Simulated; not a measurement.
A set of 12 reactions (ligand exchange), with CCSD(T)/CBS values in kJ/mol:

```tsv
reaction	ΔE
`C#CC#[C][AlH2]` + `C[SeH]` → `C[Se][AlH2]` + `C#CC#C`	-55.3
`O[SiH](F)O[SiH2]Cl` + `CCN` → `CCN[SiH2]Cl` + `O[SiH](O)F`	52.2
`C[Si](Cl)(Cl)Cl` + `N=C=O` → `O=C=N[Si](Cl)(Cl)Cl` + CH₄	-80.2
`C=C[SiH](Cl)/C=C\[SiH](Cl)Cl` + `S[SiH2]Cl` → `Cl[SiH2]S[SiH](Cl)Cl` + `C=C[SiH](Cl)C=C`	-63.6
`BCOC(F)F` + `OC(F)Cl` → `BOC(F)Cl` + `COC(F)F`	-128.4
`O[SiH]([SiH3])[GaH2]` + `N[SiH3]` → `O[SiH]([SiH3])N[SiH3]` + `[GaH3]`	-60.0
`[NH]=[W](=[NH])([NH2])[NH2]` + HCl → `[NH]=[W](=[NH])([NH2])[Cl]` + NH₃	-75.1
`C[SiH2][SiH](C)Cl` + CH₃OH → `CO[SiH](C)Cl` + `C[SiH3]`	-111.6
`NC#C[SeH]` + H₂Se → `[SeH][SeH]` + `C#CN`	-37.1
`[NH2][Al]([Cl])[Br]` + `O[SiH3]` → `[SiH3][O][Al]([Cl])[Br]` + NH₃	-62.8
`N[SiH2]CCF` + CH₃OH → `CO[SiH2]N` + `CCF`	-116.7
`O[CH2][SnH2][Cl]` + H₂S → `O[CH2][SnH2][SH]` + HCl	25.0
```

Isolated molecules relaxed with PBE0-D4/def2-TZVP; ΔE leaves out vibrations. CCSD(T)/CBS adds triple-zeta CCSD(T) − MP2 to the extrapolated MP2 energy (def2 sets, frozen cores). This one scheme is used for every species. Functionals use def2-TZVPP. B3LYP here is the variant with VWN-RPA as its local correlation; programs differ in this. Elements past krypton have def2 core potentials. For Br, Ga, Se, Sn, W outer-core shells are correlated without core-valence functions, which leaves a few kJ/mol of doubt a bond. Scalar relativity is left out up to krypton. One conformer a species, not always the lowest.

Question: Give the mean, mean absolute and largest difference (level minus CCSD(T)/CBS, kJ/mol) for: PBE-D4, r2SCAN-D4, PBE0-D4, ωB97M-V, B2PLYP, PBE, r2SCAN, B3LYP, HF/def2-TZVPP, SCS-MP2/def2-TZVPP, CCSD/def2-TZVPP, HF/def2-QZVPP, MP2/def2-QZVPP, SCS-MP2/def2-QZVPP. (Estimate.)

Answer: Computed: 
```
             level  mean  mean absolute  largest
            PBE-D4   5.1            8.1     22.0
         r2SCAN-D4   1.4            2.6      6.0
           PBE0-D4   3.5            5.2     16.0
           ωB97M-V   0.5            2.7     -6.2
            B2PLYP  -0.7            3.4      6.7
               PBE   5.7            8.5     20.4
            r2SCAN   1.4            2.9      5.6
             B3LYP   1.2            3.2      9.0
     HF/def2-TZVPP  -3.4           11.1     25.2
SCS-MP2/def2-TZVPP  -2.0            5.6    -10.8
   CCSD/def2-TZVPP   0.8            3.4      6.7
     HF/def2-QZVPP  -3.8           12.1     26.5
    MP2/def2-QZVPP  -3.0            4.2    -12.3
SCS-MP2/def2-QZVPP  -2.6            4.9    -10.1
```

The largest T1 diagnostic in the set is 0.020, for `[NH]=[W](=[NH])([NH2])[NH2]` (customary mark 0.02).

CCSD(T)/CBS is a level of theory with its own doubt, and the functionals carry their triple-zeta basis error, so these figures describe this set and don't rank the functionals.

Wall-clock times of runs on species here (2 to 16 atoms): PBE-D4/def2-TZVPP single point (45 runs), 0.2 to 17 s each on 2 to 4 threads, plus one NVIDIA H100 GPU for 5 of the runs; B97M-V/def2-TZVPP single point (37 runs), 0.55 to 24 s each on 2 to 4 threads, plus one NVIDIA H100 GPU for one of the runs; MP2/def2-QZVPP single point (30 runs), 3.1 to 42 s each on 2 to 4 threads, plus one NVIDIA H100 GPU for 5 of the runs; PBE0-D4/def2-TZVP vibrational analysis (37 runs), 1.5 s to 4.5 min each on 2 to 4 threads, plus one NVIDIA H100 GPU for 2 of the runs. They ran on various AMD EPYC, Arm Neoverse and Intel Xeon processors (where recorded). Some hosts and some GPUs were shared with other jobs. The program was a development build.
